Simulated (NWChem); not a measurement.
```json
[
 {"": "A", "SMILES": "O=C[Si@H](F)[SiH3]", "formula": "CH5FOSi2", "geometry optimised at": "PBE0/def2-SVP"},
 {"": "B", "SMILES": "[SiH3]C1=NCC1", "formula": "C3H7NSi", "geometry optimised at": "B3LYP/6-31G* (spherical d)"},
 {"": "C", "SMILES": "[SiH3]/N=C/C=C", "formula": "C3H7NSi", "geometry optimised at": "B3LYP/6-31G* (spherical d)"},
 {"": "D", "SMILES": "C1=CC=CB1O", "formula": "C4H5BO", "geometry optimised at": "PBE0/def2-SVP"}
]
```

Q: Rank by dipole moment, lowest first, as NWChem gives it at PBE/def2-TZVP. Flexible species stand in one conformer each, which need not be the lowest.

A: A (0.83 D), D (1.34 D), C (1.60 D), B (2.17 D)
